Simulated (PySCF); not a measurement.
Species: C5H7NOSi.
Bonds: O1–C2 (double), C2–N3, N3–C4, C4–C5 (double), C5–Si6, Si6–C7, C7–C8 (double), C4–C8. Hydrogens: H9 on C2; H10 on N3; H11 on C5; H12, H13 on Si6; H14 on C7; H15 on C8.

A linear-response calculation (PySCF, def2-SVPD basis, gas phase, vertical, core orbitals frozen in the response) gave these numbers; the functional is withheld.

Orbital energies (eV): HOMO-3 -9.17, HOMO-2 -8.29, HOMO-1 -7.87, HOMO -6.62, LUMO -1.72, LUMO+1 0.03, LUMO+2 0.18.

| state | E (eV) | f | main configurations (H = HOMO, L = LUMO) |
| --- | --- | --- | --- |
| S1 | 4.09 | 0.028 | H→L (98%) |
| S2 | 4.75 | 0.0012 | H-1→L (85%), H-1→L+1 (14%) |
| S3 | 5.55 | 0.0037 | H→L+1 (54%), H-2→L (45%) |
| S4 | 5.71 | 0.0002 | H→L+2 (98%) |
| S5 | 5.87 | 0.0014 | H-3→L (76%), H-1→L+1 (12%), H-4→L (8%) |
| S6 | 5.93 | 0.511 | H-2→L (50%), H→L+1 (44%) |

Triplets (Tamm–Dancoff): T1 2.58 eV, H→L (93%); T2 4.14 eV, H-2→L (62%), H→L+1 (24%); T3 4.38 eV, H-1→L (72%), H-1→L+1 (25%); T4 5.20 eV, H→L+1 (64%), H-2→L (17%), H-2→L+1 (10%).

Vertical ionisation energy by ΔSCF with the same functional: 8.34 eV. Mean static polarisability: 96.9 au.

**Question.** Name the functional.
A. CAM-B3LYP
B. PBE0
C. HF
D. PBE

**Answer.** B. PBE0 is a global hybrid with 25% exact exchange. In this run −ε(HOMO) = 6.62 eV differs from the ΔSCF value by -1.72 eV, and S1 differs from the orbital gap of 4.90 eV by -0.81 eV. The ratio −ε(HOMO)/IP is 0.79. Small neutral molecules mostly give 0.7 to 0.83 with PBE0, 0.5 to 0.7 with PBE, 0.85 to 0.93 with CAM-B3LYP; Hartree–Fock can't fall below 1, since the ion's relaxation only lowers the ΔSCF value. The other options: PBE, a GGA without exact exchange; HF, time-dependent Hartree–Fock, 100% exact exchange; CAM-B3LYP, range-separated, 19% exact exchange at short range and 65% at long range (ω = 0.33 bohr⁻¹).

The calculation used TDDFT PBE0/def2-SVPD, vertical, gas phase, core orbitals frozen in the response (PySCF 2.14.0, density-fitted response routines). Isolated species at its PBE0-D3(BJ)/def2-SVP geometry (one conformer only).

The run took 3.7 min on an Arm Neoverse N1 with one thread, shared host with 64 logical CPUs at a one-minute load of 64, and the process peaked at 0.92 GiB of memory.

The values belong to the conformer `[O:1]=[CH:2][NH:3][C:4]1=[CH:5][SiH2:6][CH:7]=[CH:8]1`: O1–C2–N3–C4 0°, C2–N3–C4–C5 1°.
